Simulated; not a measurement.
An input meant for the cluster Ru₂F₆ (charge 0, singlet; atoms displaced at random, 0.03 Å in each coordinate; with a point charge).

```yaml
crystal:
  periodic: [true, true, true]
  atoms:
    - {symbol: Ru, position_ang: [-0.186446, -0.160800, -1.013948]}
    - {symbol: Ru, position_ang: [0.464629, 0.294947, 0.840836]}
    - {symbol: F, position_ang: [-1.943526, 0.181212, -1.437425]}
    - {symbol: F, position_ang: [0.071803, 1.849528, -0.507138]}
    - {symbol: F, position_ang: [1.794546, -0.274866, -0.644976]}
    - {symbol: F, position_ang: [-0.647818, 0.949849, 2.140189]}
    - {symbol: F, position_ang: [-0.400717, -1.869388, -1.603595]}
    - {symbol: F, position_ang: [0.942985, -1.090381, 1.978277]}
basis:
  gaussian: {orbitals: STO-3G, final_grid: {core_spheres: 8, valence_spheres: 7, degree: 23}, point_charges: [{charge: 0.50, position_ang: [5.898, 0.469, -0.119]}]}
hamiltonian: {xc: {name: LC-wPBE}}
output: {forces: true}
```

```sh
$ dft run in.yaml --threads 4 --pin off --events-out ev --progress --plain --max-ram 4787MiB
```

Output, abridged:

```
Error: YAML parse error: error: line 2 column 3: crystal: missing field `lattice` (a structure is typed as `lattice` and `atoms`, a molecule's as `atoms` in Å alone, or read from a run's directory, `checkpoint`)
 --> <input>:2:3
1 | crystal:
2 |   periodic: [true, true, true]
3 |   atoms:
4 |     - {symbol: Ru, position_ang: [-0.186446, -0.160800, -1.013948]}
```

Question: What is wrong with this run?

Answer: The species is marked periodic without a cell. The input was rejected before any iteration.

Time and hardware: the calculation behind this (8 atoms in its input) lasted 0.05 s of wall time on 4 threads of AMD EPYC 9R45. The host was shared, so the time is rough. The program was a development build.
